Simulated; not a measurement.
The structure below was handed to an optimiser as a first guess. B(Me)3 (intended: SMILES CB(C)C), positions of B1 and C6 exchanged.

```xyz
13

B     -0.5356    -0.6552     1.3361
C      1.5178    -0.1484    -0.3964
H      1.8994    -1.1491    -0.2011
H      2.1160     0.5239     0.2204
H      1.7315     0.0992    -1.4336
C      0.0000     0.0049     0.0063
H     -1.1581    -1.5135     1.0803
H     -1.1782     0.0182     1.9004
H      0.2455    -1.0144     2.0017
C     -0.9827     0.8084    -0.9311
H     -1.9741     0.9658    -0.5126
H     -1.1086     0.2778    -1.8753
H     -0.5730     1.7825    -1.1950
```
Charge 0, spin multiplicity 1.

Method: PBE0/def2-TZVP, restricted.

After 18 energy evaluations the energy has fallen by 57.9 kcal/mol and it rearranges, SMILES BC(C)C. Against the start: No longer counted as bonds: B1–H7 (1.09 → 1.97 Å). Newly counted as bonds: C6–H7 (2.19 → 1.12 Å). The end point (Cs): minimum.

Final geometry:
```xyz
13

B     -0.4131    -0.3193     1.5465
C      1.3396    -0.3097    -0.3988
H      1.8880    -1.0791     0.1486
H      1.8348     0.6467    -0.2073
H      1.4385    -0.5158    -1.4686
C     -0.1228    -0.2478     0.0294
H     -0.5675    -1.2548    -0.1746
H     -1.4721     0.0389     1.9814
H      0.3700    -0.8377     2.2927
C     -0.9229     0.7667    -0.7808
H     -1.9793     0.7605    -0.5048
H     -0.8496     0.5733    -1.8552
H     -0.5436     1.7782    -0.6085
```

Another start of this set ends 28.5 kcal/mol lower at this level (the intended structure, SMILES CB(C)C; C1). Bonds are judged by distance (1.2 times the sum of covalent radii, 1.32 for bridging hydrogen, 1.5 where pieces are held stiffly; atoms across a flat four-ring of two O, N, S or halogen bridges, and doubly bridged s-block atoms, are not joined).
